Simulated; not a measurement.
Reactions of `OC(F)B(F)F`.

Program: an electronic-structure code. Geometries: PBE0-D4/def2-TZVP. ΔE: electronic, gas phase. CCSD(T)/CBS is the MP2 limit (def2-TZVPP, def2-QZVPP) plus CCSD(T) − MP2 in def2-TZVPP, frozen cores. This one scheme is used for every species. DFT in def2-TZVPP. One conformer a species, not always the lowest.

| reaction | CCSD(T)/CBS(def2) (eV) |
| --- | --- |
| `OC(F)B(F)F` + `N[SiH3]` → `FB(F)N[SiH3]` + `OCF` | -1.42 |
| `OC(F)B(F)F` + H₂O → `OB(F)F` + `OCF` | -1.54 |
| `OC(F)B(F)F` + `C[SiH2]C=O` → `O=CB(F)F` + `C[SiH2]C(O)F` | 0.04 |
| `OC(F)B(F)F` + `C=CF` → boron trifluoride + `C=CC(O)F` | -2.27 |
| `OC(F)B(F)F` + `CN(C)C` → `CN(C)B(F)F` + `CC(O)F` | ? |
| `OC(F)B(F)F` + CH₃OH → `COB(F)F` + `OCF` | -1.60 |
| `OC(F)B(F)F` + `O[SiH2]O` → `O[SiH2]OC(O)F` + `FBF` | ? |

Q: Fill in the missing values. (An estimate is asked.)

A: The calculation gave: `OC(F)B(F)F` + `CN(C)C` → `CN(C)B(F)F` + `CC(O)F`: -1.95 eV; `OC(F)B(F)F` + `O[SiH2]O` → `O[SiH2]OC(O)F` + `FBF`: -0.01 eV.

Largest T1 diagnostic: 0.015, for `O=CB(F)F`.

Wall times of runs on species here: CCSD(T)/def2-TZVPP single point (20 runs), 0.3 s to 5.9 min each. They ran on 2 to 4 threads of various AMD EPYC, Arm Neoverse and Intel Xeon processors (where recorded). Some shared hosts; development build.
